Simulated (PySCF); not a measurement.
# Two-component Hartree-Fock for Bk⁶⁷⁺ (berkelium, charge +67)

Start: [Ar] 3d10 4s2. Calculated with PySCF 2.14 in an even-tempered Gaussian basis (17 s from 5.7 bohr⁻², ratio 2.6; 15 p from 7.4 bohr⁻², ratio 2.6; 10 d from 7.4 bohr⁻², ratio 2.6; 6 f from 7.5 bohr⁻², ratio 2.8): generalised Hartree-Fock with the X2C-1e Hamiltonian and a Gaussian nucleus; spin-orbit coupling (SO) screened by Boettger's factors.

```tsv
spinor shell	electrons	ε, screened SO (eV)	weight of nominal j (screened SO)	rms radius, screened SO (bohr)
1s1/2	2	-136758.8	1.000	0.0140
2s1/2	2	-29770.1	1.000	0.0569
2p1/2	2	-28904.3	1.000	0.0474
2p3/2	4	-23887.6	1.000	0.0575
3s1/2	2	-10714.7	1.000	0.143
3p1/2	2	-10331.3	1.000	0.135
3p3/2	4	-9093.6	1.000	0.154
3d3/2	4	-8533.1	1.000	0.132
3d5/2	6	-8286.1	1.000	0.137
4s1/2	2	-5268.0	1.000	0.284
```

| quantity | screened SO |
| --- | --- |
| E (hartree) | -28087.80912 |
| M_J | 0 |
| ⟨J²⟩ | 0.000 |
| ⟨L²⟩ | 0.220 |
| ⟨S²⟩ | 0.220 |

Breit and QED terms are absent; they matter most for the inner s and p1/2 levels.

Densities and radii are taken from the X2C orbitals without a picture-change correction, which distorts them close to the nucleus.

Time and hardware: the PySCF run behind this took 17 s of wall time on one thread of Arm Neoverse V2. The host was shared with other jobs. Work shared with other runs, such as the integrals, isn't counted.
